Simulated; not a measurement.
Reactions of C2H6FIn, SMILES `[CH3][In]([CH3])[F]`.

Isolated molecules relaxed with PBE0-D4/def2-TZVP; ΔE leaves out vibrations. CCSD(T)/CBS is the MP2 limit (def2-TZVPP, def2-QZVPP) plus CCSD(T) − MP2 in def2-TZVPP, frozen cores. This one scheme is used for every species. Double bonds are as drawn, so ΔE can hold a change between cis and trans. Functionals use def2-TZVPP. Elements past krypton have def2 core potentials. For Ge, I, In, Sn, Te outer-core shells are correlated without core-valence functions, which leaves a few kJ/mol of doubt a bond. Scalar relativity is left out up to krypton. One conformer a species, not always the lowest.

```json
{"reaction": "`[CH3][In]([CH3])[F]` + `N/C(O)=C\\O` → `[CH3][In]([OH])[F]` + `C/C=C(\\N)O`", "r2SCAN-D4 (kJ/mol)": "-81", "CCSD(T)/CBS(def2) (kJ/mol)": "-87"}
{"reaction": "`[CH3][In]([CH3])[F]` + `N#C[SiH2]N[SiH3]` → `[CH3][In]([F])[C]#N` + `C[SiH2]N[SiH3]`", "r2SCAN-D4 (kJ/mol)": "-3", "CCSD(T)/CBS(def2) (kJ/mol)": "-4"}
{"reaction": "`[CH3][In]([CH3])[F]` + `[SiH3]N[CH2][GeH3]` → `[CH3][In]([F])[GeH3]` + `CCN[SiH3]`", "r2SCAN-D4 (kJ/mol)": "-61", "CCSD(T)/CBS(def2) (kJ/mol)": "-55"}
{"reaction": "`[CH3][In]([CH3])[F]` + `B[CH2][SnH2][F]` → `[CH3][In]([F])[F]` + `B[CH2][SnH2][CH3]`", "r2SCAN-D4 (kJ/mol)": "-2", "CCSD(T)/CBS(def2) (kJ/mol)": "-5"}
{"reaction": "`[CH3][In]([CH3])[F]` + `O[SiH3]` → `[CH3][In]([F])[O][SiH3]` + CH₄", "r2SCAN-D4 (kJ/mol)": "-68", "CCSD(T)/CBS(def2) (kJ/mol)": "-70"}
{"reaction": "`[CH3][In]([CH3])[F]` + `C[Si](F)(F)I` → `[CH3][In]([F])[F]` + `C[Si](C)(F)I`", "r2SCAN-D4 (kJ/mol)": "61", "CCSD(T)/CBS(def2) (kJ/mol)": "64"}
{"reaction": "`[CH3][In]([CH3])[F]` + `OC[TeH]` → `[CH3][In]([F])[TeH]` + `CCO`", "r2SCAN-D4 (kJ/mol)": "-142", "CCSD(T)/CBS(def2) (kJ/mol)": "-143"}
```

Largest T1 diagnostic: 0.016, for `[CH3][In]([OH])[F]`.

Wall times of runs on species here (5 to 13 atoms): PBE0-D4/def2-TZVPP single point (21 runs), 0.25 to 10 s each on 2 to 4 threads; PBE0-D4/def2-TZVP vibrational analysis (17 runs), 1.7 s to 5 min each on 2 to 4 threads, plus one NVIDIA H100 GPU for one of the runs. They ran on various AMD EPYC, Arm Neoverse and Intel Xeon processors (where recorded). Some hosts and some GPUs were shared, and the program was a development build.
